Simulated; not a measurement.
Results of a calculation; reference values are marked as such.
Initial-state core-level shifts of neutral copernicium when its valence configuration changes from [Rn] 5f14 6d10 7s2. Level of theory: Dirac Kohn-Sham, PBEsol, spin-unpolarised, spherical densities, finite nucleus; open shells fill j = l - 1/2 first; Fermi nuclear charge, rms radius 6.07 fm (estimated from 0.836 A^(1/3) + 0.57 fm) (a radial shooting solver on a logarithmic mesh with Libxc functionals). Shifts are changes of the shell-averaged eigenvalues in eV (positive: less bound); the change of the density at the nucleus, which sets a Mossbauer isomer shift, is in e/bohr^3, on a base of 3.493e+07.

5f14 6d9.5 7s2 7p0.5: 1s -1.436; 3d -1.511; 4s -1.503; 4p -1.502; density at nucleus +245
5f13 6d10 7s2 7p1: 1s -11.191; 3d -12.791; 4s -12.514; 4p -12.427; density at nucleus +1594
5f14 6d9 7s2 7p1: 1s -2.863; 3d -3.019; 4s -3.002; 4p -3.001; density at nucleus +509
5f14 6d9 7s1 7p2: 1s -4.091; 3d -4.233; 4s -4.224; 4p -4.223; density at nucleus -995
5f14 6d8 7s2 7p2: 1s -5.711; 3d -6.052; 4s -6.011; 4p -6.008; density at nucleus +1087
5f12 6d10 7s2 7p2: 1s -22.727; 3d -26.033; 4s -25.431; 4p -25.247; density at nucleus +3327
5f14 6d10 7s1.5 7p0.5: 1s -0.691; 3d -0.677; 4s -0.682; 4p -0.682; density at nucleus -702
5f14 6d10 7s1 7p1: 1s -1.346; 3d -1.320; 4s -1.330; 4p -1.330; density at nucleus -1425
5f14 6d9 7p3: 1s -6.877; 3d -6.936; 4s -6.939; 4p -6.938; density at nucleus -2795

Timing: 10 timed runs behind this took 0.28 to 0.3 s of wall time each (median 0.3 s), on one thread of Arm Neoverse N1. The hosts were shared, so the times are rough.
